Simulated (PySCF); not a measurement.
Species: C4H8GeO.
Cartesian coordinates in Å at the PBE0-D3(BJ)/def2-SVP level; atoms count from 1:
```xyz
14
C4H8GeO angstrom
Ge     2.059   -0.263    0.620
O      0.643    0.138   -0.395
C     -0.597    0.346    0.207
C     -1.728    0.681   -0.734
C     -2.487   -0.345   -0.322
C     -1.443   -0.911    0.609
H      1.847   -1.640    1.283
H      3.242   -0.283   -0.354
H      2.214    0.827    1.702
H     -0.520    1.068    1.048
H     -1.864    1.496   -1.450
H     -3.511   -0.657   -0.547
H     -1.713   -1.015    1.675
H     -0.978   -1.846    0.261
```

All values: PBE0/pcSseg-1 (PySCF, non-relativistic), on one gas-phase PBE0-D3(BJ)/def2-SVP geometry that isn't relaxed in the solvent. The solvent is an IEF-PCM continuum (van der Waals radii × 1.2). Specific hydrogen bonds and non-electrostatic terms are outside this model. Spin–orbit coupling is left out although an atom past zinc is present.

```
run  E − E(gas) (kJ/mol)  HOMO (eV)  HOMO–LUMO gap (eV)  dipole (D)
gas                 0.00      -7.31                7.29        1.22
  P                -8.94      -7.32                7.31        1.57
  Q                -5.45      -7.31                7.30        1.42
```

**Question.** The runs were made in benzene and chloroform. Which run belongs to which solvent?

**Answer.** P = chloroform, Q = benzene. The dielectric constants are 2.271 (benzene), 4.711 (chloroform), and the energy falls further as ε rises. In this model the ground state sees the solvent through ε alone.

**Question.** How constant is the ratio of the lowering to (ε − 1)/(2ε + 1)?

**Answer.** 
```csv
solvent,(ε − 1)/(2ε + 1),E − E(gas) (kJ/mol),ratio (kJ/mol),polarisation term (kJ/mol)
benzene,0.229,-5.45,-23.8,-5.76
chloroform,0.356,-8.94,-25.1,-9.81
```

The ratio changes by +5.6 % in size from benzene to chloroform. The polarisation term is half the interaction of the solute with the induced surface charges.

Time and hardware: 3 timed runs behind this (PBE0/pcSseg-1 NMR shielding; inputs of 14 atoms) needed 17 to 20 s of wall time each, on one thread of Arm Neoverse V1. The hosts were shared, so the times are rough.
